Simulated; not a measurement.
Values are calculated unless marked as measured or tabulated.
Species: Ra15+. Configuration: [Xe] 4f14 5d5 (the NIST ground configuration).

Level of theory: Dirac Kohn-Sham, relativistic LDA (MacDonald-Vosko exchange, VWN5 correlation), spin-unpolarised, spherical densities, finite nucleus; open shells fill j = l - 1/2 first; Fermi nuclear charge, rms radius 5.7211 fm (a radial shooting solver on a logarithmic mesh with Libxc functionals).

Energy parts (eV):
part                       energy
total                  -677506.37
kinetic                 807311.37
electron-nucleus      -1710487.94
Hartree                 235474.01
exchange-correlation     -9803.81

Orbitals (lengths in bohr, moments of r in powers of bohr):
orbital,occ.,eigenvalue (eV),<1/r>,small-component weight
1s1/2,2,-103390.2,112.8,1.14e-01
2s1/2,2,-19231.92,28.27,2.66e-02
2p1/2,2,-18551.81,28.22,2.68e-02
2p3/2,4,-15522.71,21.58,2.31e-02
3s1/2,2,-4980.003,10.34,9.09e-03
3p1/2,2,-4666.892,10.26,9.06e-03
3p3/2,4,-3976.094,8.503,7.96e-03
3d3/2,4,-3465.610,8.414,7.87e-03
3d5/2,6,-3321.322,8.042,7.58e-03
4s1/2,2,-1425.232,4.433,3.25e-03
4p1/2,2,-1285.176,4.328,3.16e-03
4p3/2,4,-1108.241,3.720,2.73e-03
4d3/2,4,-880.6147,3.541,2.53e-03
4d5/2,6,-847.4282,3.411,2.43e-03
4f5/2,6,-547.8096,3.133,2.09e-03
4f7/2,8,-539.4454,3.084,2.05e-03
5s1/2,2,-499.2796,1.984,1.05e-03
5p1/2,2,-445.1516,1.886,9.72e-04
5p3/2,4,-402.0640,1.678,8.49e-04
5d3/2,4,-319.3954,1.502,7.08e-04
5d5/2,1,-312.2531,1.462,6.84e-04

The highest occupied level is 5d5/2 at -312.25 eV. Summed over all electrons, <r^2> = 15.58 bohr^2, which gives a Langevin (diamagnetic) susceptibility term of -12.3 x 10^-6 cm^3/mol. The density falls to 0.001 e/bohr^3 at r = 2.00 bohr. For comparison, the ionisation energy in NIST's Atomic Spectra Database is 324 eV (theoretical). In exact Kohn-Sham theory the highest level is minus the ionisation energy, but local and semilocal functionals leave it too shallow, through self-interaction and a potential that decays too fast; potentials with the right tail come closer. The electron density at the nucleus is 4.358e+06 e/bohr^3.

Beside tabulated values, note that spin-unpolarised runs miss the spin-polarisation part of the exchange energy of open shells.

Cost: the run behind this took 0.21 s of wall time on one thread (processor not recorded).
